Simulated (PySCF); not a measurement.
Isomers of C4H11F3OSi2, mass 188.030 u with the commonest isotopes. Theory: PBE0/pcSseg-1 in PySCF (dipole) on a GFN2-xTB geometry, gas phase. One conformer each, none proved a minimum here; rigid rotors.

Question: Order these by rotational constant A, largest first.
A. `[CH3:1][O:2][CH2:3][C:4]([SiH3:5])([SiH3:6])[C:7]([F:8])([F:9])[F:10]` with C1–O2–C3–C4 173°, O2–C3–C4–Si5 -26°
B. `[F:1][C:2]([F:3])([F:4])[CH2:5][CH2:6][SiH2:7][O:8][CH2:9][SiH3:10]` with C2–C5–C6–Si7 -59°, C5–C6–Si7–O8 -160°, C6–Si7–O8–C9 -178°, Si7–O8–C9–Si10 170°
C. `[CH3:1][CH2:2][C@H:3]([O:4][SiH2:5][SiH3:6])[C:7]([F:8])([F:9])[F:10]` with C1–C2–C3–O4 -64°, C2–C3–O4–Si5 158°, C3–O4–Si5–Si6 -165°
D. `[CH3:1][O:2][Si@@H:3]([C@H:4]([CH3:5])[SiH3:6])[C:7]([F:8])([F:9])[F:10]` with C1–O2–Si3–C4 61°, O2–Si3–C4–C5 -179°
E. `[OH:1][CH2:2][CH2:3][C@H:4]([SiH3:5])[SiH2:6][C:7]([F:8])([F:9])[F:10]` with H–O1–C2–C3 82°, O1–C2–C3–C4 53°, C2–C3–C4–Si5 71°, C3–C4–Si6–C7 -54°

Answer: B (3128 MHz), E (1504 MHz), C (1345 MHz), A (1167 MHz), D (1004 MHz).

Question: Order these by rotational constant B, largest first.
A. `[F:1][C:2]([F:3])([F:4])[CH2:5][CH2:6][SiH2:7][O:8][CH2:9][SiH3:10]` with C2–C5–C6–Si7 -59°, C5–C6–Si7–O8 -160°, C6–Si7–O8–C9 -178°, Si7–O8–C9–Si10 170°
B. `[OH:1][CH2:2][CH2:3][C@H:4]([SiH3:5])[SiH2:6][C:7]([F:8])([F:9])[F:10]` with H–O1–C2–C3 82°, O1–C2–C3–C4 53°, C2–C3–C4–Si5 71°, C3–C4–Si6–C7 -54°
C. `[CH3:1][CH2:2][C@H:3]([O:4][SiH2:5][SiH3:6])[C:7]([F:8])([F:9])[F:10]` with C1–C2–C3–O4 -64°, C2–C3–O4–Si5 158°, C3–O4–Si5–Si6 -165°
D. `[CH3:1][O:2][CH2:3][C:4]([SiH3:5])([SiH3:6])[C:7]([F:8])([F:9])[F:10]` with C1–O2–C3–C4 173°, O2–C3–C4–Si5 -26°
E. `[CH3:1][O:2][Si@@H:3]([C@H:4]([CH3:5])[SiH3:6])[C:7]([F:8])([F:9])[F:10]` with C1–O2–Si3–C4 61°, O2–Si3–C4–C5 -179°

Answer: E (811.4 MHz), D (787.2 MHz), B (623.5 MHz), C (573.6 MHz), A (311.1 MHz).

Question: Order these by out-of-plane moment Σ m c² = (Ia + Ib − Ic)/2, smallest first.
A. `[CH3:1][CH2:2][C@H:3]([O:4][SiH2:5][SiH3:6])[C:7]([F:8])([F:9])[F:10]` with C1–C2–C3–O4 -64°, C2–C3–O4–Si5 158°, C3–O4–Si5–Si6 -165°
B. `[OH:1][CH2:2][CH2:3][C@H:4]([SiH3:5])[SiH2:6][C:7]([F:8])([F:9])[F:10]` with H–O1–C2–C3 82°, O1–C2–C3–C4 53°, C2–C3–C4–Si5 71°, C3–C4–Si6–C7 -54°
C. `[CH3:1][O:2][CH2:3][C:4]([SiH3:5])([SiH3:6])[C:7]([F:8])([F:9])[F:10]` with C1–O2–C3–C4 173°, O2–C3–C4–Si5 -26°
D. `[F:1][C:2]([F:3])([F:4])[CH2:5][CH2:6][SiH2:7][O:8][CH2:9][SiH3:10]` with C2–C5–C6–Si7 -59°, C5–C6–Si7–O8 -160°, C6–Si7–O8–C9 -178°, Si7–O8–C9–Si10 170°
E. `[CH3:1][O:2][Si@@H:3]([C@H:4]([CH3:5])[SiH3:6])[C:7]([F:8])([F:9])[F:10]` with C1–O2–Si3–C4 61°, O2–Si3–C4–C5 -179°

Answer: D (61.47 u·Å²), A (79.45 u·Å²), B (107.10 u·Å²), E (154.64 u·Å²), C (183.01 u·Å²).

| SMILES | point group | Ia (u·Å²) | Ib (u·Å²) | Ic (u·Å²) | κ | μa (D) | μb (D) | μc (D) |
| --- | --- | --- | --- | --- | --- | --- | --- | --- |
| CC[C@H](O[SiH2][SiH3])C(F)(F)F | C1 | 375.62 | 881.04 | 1097.76 | -0.74 | 0.69 | 1.43 | 1.07 |
| FC(F)(F)CC[SiH2]OC[SiH3] | C1 | 161.55 | 1624.49 | 1663.10 | -0.99 | 1.57 | 0.51 | 1.09 |
| COCC([SiH3])([SiH3])C(F)(F)F | C1 | 433.17 | 641.97 | 709.11 | -0.67 | 2.51 | 1.69 | 1.71 |
| CO[Si@@H]([C@H](C)[SiH3])C(F)(F)F | C1 | 503.38 | 622.83 | 816.93 | 0.00 | 3.09 | 2.08 | 1.70 |
| OCC[C@H]([SiH3])[SiH2]C(F)(F)F | C1 | 335.92 | 810.55 | 932.28 | -0.83 | 2.49 | 1.80 | 0.97 |

Timing: 5 timed runs behind this (PBE0/pcSseg-1 NMR shielding; inputs of 21 atoms) took 58 s to 4.3 min of wall time each (median 89 s), on one thread of various AMD EPYC, Arm Neoverse and Intel Xeon processors. The hosts were shared with other jobs.
